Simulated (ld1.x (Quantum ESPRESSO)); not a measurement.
The numbers below are computed, except where a source is named.
## Pseudopotentials across the periodic table

Generated with ld1.x 7.5 (TM, RRKJ, ultrasoft, PAW), atompaw 4.2 or ONCVPSP 4.0.1. The cutoff is in Ry: for ld1.x and atompaw files where the sum of valence levels is converged to 10 mRy in a Bessel basis, for ONCV files where the hardest occupied wave has 1 mHa per electron of residual kinetic energy. The error is the largest all-electron minus pseudo excitation energy over each file’s own test configurations (ionisations up to +4, promotions, holes and added fractions of an electron), all of which were solved. The labels leave out finer settings (local radius, basis sizes, second energies), which also bear on the numbers. Spin-polarised tests are not counted. The rows are a selection from randomly drawn settings: files with unsolved tests, undetermined cutoffs or missed reference levels are left out.

A true bound ghost makes a file unfit for plane-wave use even where its test errors are small: the radial tests pick states by their node count and pass the ghost by.

```tsv
element	potential	cutoff (Ry)	largest error (meV)	bound ghosts
Mn	TM semilocal, LDA (PZ), non-relativistic, rc 2.65/2.30/1.40 (spd), local p, core correction yes, reference 3d5 4s2 4p0	110	-260	none
Ga	ultrasoft, Wu–Cohen, scalar-relativistic, rc 1.70/2.55/2.65 (spd), local smoothed, core correction no, reference 4s2 4p0	10	+110	none
Xe	ultrasoft, PBEsol, scalar-relativistic, rc 2.46/1.75/0.95 (spd), local smoothed, core correction no, reference 4d10 5s2 5p5.5	180	+211	none
Pt	TM, LDA (PZ), scalar-relativistic, rc 2.55/1.95/2.10 (spd), local smoothed, core correction no, reference 5p6 5d9 6s1 6p0	40	-187	none
Bi	ultrasoft, LDA (PZ), scalar-relativistic, rc 1.90/2.30/1.20 (spd), local smoothed, core correction yes, reference 5d10 6s1 6p4	80	-94	none
Np	TM, PBE, scalar-relativistic, rc 1.50/1.60/3.90/1.20 (spdf), local s, core correction no, reference 5f4 6s2 6p6 6d0 7s0 7p0	140	+167	none
Pu	TM, PBE, scalar-relativistic, rc 2.90/1.70/3.75/1.05 (spdf), local smoothed, core correction no, reference 5f6 6p6 6d0 7s0 7p0	160	-144	s
```

(1) Fill in the row for Br: TM semilocal, LDA (PZ), scalar-relativistic, rc 1.25/1.65/1.38 (spd), local s, core correction yes, reference 4s2 4p5.

(2) Fill in the row for Si: ultrasoft, LDA (PZ), scalar-relativistic, rc 1.85/2.40 (sp), local smoothed, core correction yes, reference 3s2 3p2.

Answers

(1) cutoff 50 Ry, largest error -38 meV, bound ghosts: none.

(2) cutoff 8 Ry, largest error -14 meV, bound ghosts: none.

Timing: 9 timed runs behind this took 0.9 to 2.6 s of wall time each (median 2 s), on one thread (processor not recorded).
